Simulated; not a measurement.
CH9ClF2OSi2, closed shell: at the start structure of a reaction step.

in.yaml

```yaml
crystal:
  periodic: [false, false, false]
  atoms:
    - {symbol: Si, position_ang: [-0.116465, -1.214574, -0.432595]}
    - {symbol: Si, position_ang: [-1.140519, -0.734131, 1.629529]}
    - {symbol: F, position_ang: [0.030953, -2.801993, -0.552828]}
    - {symbol: F, position_ang: [1.415677, -0.692096, -0.377829]}
    - {symbol: C, position_ang: [-0.888444, -0.578755, -1.979247]}
    - {symbol: H, position_ang: [0.835070, 2.300196, 0.315190]}
    - {symbol: Cl, position_ang: [-0.471768, 2.506108, 0.193001]}
    - {symbol: H, position_ang: [2.783300, 1.827214, 1.305100]}
    - {symbol: O, position_ang: [2.416241, 1.815983, 0.417266]}
    - {symbol: H, position_ang: [-0.221256, 0.056387, 2.487382]}
    - {symbol: H, position_ang: [-1.439672, -2.024049, 2.309554]}
    - {symbol: H, position_ang: [-2.409319, 0.006034, 1.419394]}
    - {symbol: H, position_ang: [-0.943547, 0.511188, -1.957573]}
    - {symbol: H, position_ang: [-0.304583, -0.890313, -2.849308]}
    - {symbol: H, position_ang: [-1.901904, -0.973913, -2.085276]}
    - {symbol: H, position_ang: [2.356235, 0.886415, 0.158241]}
basis:
  gaussian: {orbitals: def2-TZVPP}
hamiltonian: {xc: {name: PBE-QIDH}}
```

Launched with

```bash
dft run in.yaml --threads 5 --pin off --events-out ev --progress --plain --max-ram 66560MiB --backend cuda --devices 0, --max-vram 37GiB
```

What the program printed:

```
Functional definition: PBE-QIDH
  name "PBE-QIDH"
  cite "Brémond, Sancho-García, Pérez-Jiménez & Adamo, J. Chem. Phys. 141, 031101 (2014) doi:10.1063/1.4890314"
  cite "Perdew, Burke & Ernzerhof, Phys. Rev. Lett. 77, 3865 (1996) doi:10.1103/PhysRevLett.77.3865"
  parameter a = 3^(-1/3)
  parameter c = 1/3
  exchange = (1 - a)*pbe_x + a*exact_x
  correlation = (1 - c)*pbe_c + c*(mp2_os + mp2_ss)
2223 factors; integrals over basis functions are off by at most 1.3e-3 eV
mean field evaluation 1: about -36904.3082 eV, gradient 5.8e1 eV
mean field evaluation 2: about -36904.5274 eV, gradient 5.8e1 eV
mean field evaluation 4: about -36910.2829 eV, gradient 4.2e0 eV
mean field evaluation 8: about -36910.3404 eV, gradient 2.3e-1 eV
mean field evaluation 16: about -36910.3406 eV, gradient 2.1e-4 eV
mean field -36910.34060722 eV, -1356.4299985879 hartree, gradient 3.6e-6 eV, S^2 0.000000; 0 other end points of the search recorded, 0 dependent functions left out
19 core orbitals not correlated: weight in the atoms' cores, before any rotation towards them, 1.000 or more for the frozen orbitals, at most 0.000 for the correlated occupied ones
reference -36910.34062262 eV, -1356.4299991538 hartree; 24, 24 occupied and 333, 333 virtual orbitals, 2223 factors
second order -42.52649428 eV of doubles, -0.00000000 eV of singles
Total energy: -36924.51612071 eV, -1356.9509391002 hartree
```

The lines “mean field evaluation” count trial sets of orbitals through the whole run, from several starts and some on an approximate energy, so they need not fall steadily or lie above the final value.

Hardware: 5 CPU threads of an AMD EPYC 7R13 and a share of one NVIDIA H100, shared host. Wall time 21 s; peak host memory 1.6 GiB.
